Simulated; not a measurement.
Gas-phase electronic energies from the program, PBE0-D4/def2-TZVP geometries. CBS: MP2 limit from def2 TZ/QZ plus the TZ coupled-cluster correction, frozen cores. DFT in def2-TZVPP. def2 core potentials past Kr. For Sb outer-core shells are correlated without core-valence functions, which leaves a few kJ/mol of doubt a bond. One conformer a species, not always the lowest. Close contacts that the SMILES don't draw, and that count in the energies: H···B 1.38 Å in `B[SiH2][SbH][CH3]`.

`B[Si](O)(F)F` + `[CH3][SbH][SiH3]` → `B[SiH2][SbH][CH3]` + `O[SiH](F)F`  (formal exchange of groups at a B–Si bond)

| species | BLYP-D4 energy (Eh) |
| --- | --- |
| `B[Si](O)(F)F` | -591.32435 |
| `[CH3][SbH][SiH3]` | -572.00626 |
| `B[SiH2][SbH][CH3]` | -597.43537 |
| `O[SiH](F)F` | -565.91418 |

Work out ΔE.

ΔE = (-597.43537) + (-565.91418) − (-591.32435) − (-572.00626) = -0.01894 Eh = -0.52 eV. CCSD(T)/CBS gives -0.57 eV.

Largest T1 diagnostic among the species: 0.014.

The D4 term adds −0.06 eV with B3LYP and −0.03 eV with PBE0; it sums over pairs of atoms, weighted by their polarisabilities, and B3LYP, whose exchange is more repulsive, gets the larger term. At CCSD(T), def2-SVP lies +0.13 eV from the extrapolated value and def2-TZVPP +0.05 eV. In def2-TZVPP, CCSD(T) changes the Hartree–Fock value by −0.81 eV (the triples alone add −0.14 eV) and MP2 changes it by −0.97 eV.

B3LYP here is the variant with VWN-RPA as its local correlation; programs differ in this.

Wall-clock times of runs on species here (6 to 12 atoms): BLYP-D4/def2-TZVPP single point (4 runs), 1.4 to 2.4 s each; CCSD(T)/def2-SVP single point (4 runs), 1.6 to 7.5 s each; PBE0-D4/def2-TZVP relaxation (4 runs), 17 to 33 s each; CCSD(T)/def2-TZVPP single point (4 runs), 24 s to 4.1 min each. They ran on 2 to 4 threads of Arm Neoverse V1 or Arm Neoverse V2 (where recorded). Some hosts were shared, so the times are rough. The program was a development build.
